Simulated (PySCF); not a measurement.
## C₆ coefficients of unlike pairs at r2SCANh

Calculated with PySCF 2.14 from the dipole response of each species, C₆(A,B) = (3/π) ∫ α_A(iu) α_B(iu) du, in atomic units, from isotropic polarisabilities. For ions this is the dispersion term alone; charge-induced terms of lower order in 1/R come first.

```
species           configuration                                                                                              basis      relativity  α (bohr³)  C₆ (like pair)
    At⁻               [Rn] (1S)  aug-cc-pVQZ-PP with one added diffuse shell each of s, p, d, f, g type with ECP60MDF (8s8p6d4f3g)  core potential      88.13            1425
   Al³⁺               [Ne] (1S)                                                                           aug-cc-pV(D+d)Z (5s4p3d)            none     0.2300          0.1746
   Te³⁺  [Kr] 4d10 5s2 5p1 (2P)                                                          aug-cc-pVQZ-PP with ECP28MDF (7s7p5d3f2g)  core potential      10.74           56.15
      F       [He] 2s2 2p5 (2P)                                                                            dyall-acv3z (15s9p4d2f)            none      3.460           9.496
```

Estimate C₆ for F with At⁻.

The integral gives 97.56. The combination rule 2 C_A C_B / (C_A α_B/α_A + C_B α_A/α_B) gives 90.86 and the geometric mean 116.3.

No spin-orbit coupling is included.

The other pairs:

```
      pair     C₆
 Te³⁺, At⁻  262.3
   F, Te³⁺  22.54
Te³⁺, Al³⁺  2.299
   F, Al³⁺  1.072
 Al³⁺, At⁻  8.457
```
